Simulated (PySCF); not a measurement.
3-ethylidene-1,4-pentadiene, C₇H₁₀.
Bonds: C1–C2 (double), C2–C3, C3–C4, C4–C5 (double), C3–C6 (double), C6–C7. Hydrogens: H8, H9 on C1; H10 on C2; H11 on C4; H12, H13 on C5; H14 on C6; H15, H16, H17 on C7.

Torsions of this conformer, `[CH2:1]=[CH:2][C:3]([CH:4]=[CH2:5])=[CH:6][CH3:7]`: C1–C2–C3–C4 -14°, C2–C3–C4–C5 -48°.

The closed-shell ground state was solved at several levels (PySCF, density fitting, gas phase, non-relativistic). One conformer (not necessarily the lowest) at the GFN2-xTB geometry, without solvent, vibrations or thermal averaging.

| level | basis functions | HOMO (eV) | LUMO (eV) | gap (eV) | dipole (D) |
| --- | --- | --- | --- | --- | --- |
| wB97X-D/def2-SVPD | 220 | -7.99 | 1.02 | 9.01 | 0.62 |
| PBE0/pcSseg-1 | 169 | -6.25 | -0.67 | 5.58 | 0.63 |

Question: Estimate the row for B3LYP/pcJ-1, a basis of 289 functions; the other rows only guide the guess.

Answer: HOMO -6.03 eV, LUMO -0.85 eV, gap 5.18 eV, dipole 0.59 D.

Question: Over all these levels, which gives the widest orbital gap and which the narrowest?

Answer: wB97X-D/def2-SVPD (range-separated hybrid) has the widest, 9.01 eV, and B3LYP/pcJ-1 (global hybrid, 20 % exact exchange) the narrowest, 5.18 eV. Functional and basis both differ between the two, so the spread mixes both effects.

Question: How far do the dipole and the HOMO energy spread over the levels?

Answer: The dipole runs from 0.59 to 0.63 D (mean 0.61 D) and the HOMO from -7.99 to -6.03 eV.

Wall-clock times with 17 atoms in the input: PBE0/pcSseg-1 NMR shielding, 20 s; TDDFT wB97X-D/def2-SVPD, 79 s; B3LYP/pcJ-1 indirect spin-spin coupling, 2.3 min. They ran on one thread (processor not recorded). This isn't a like-for-like benchmark.
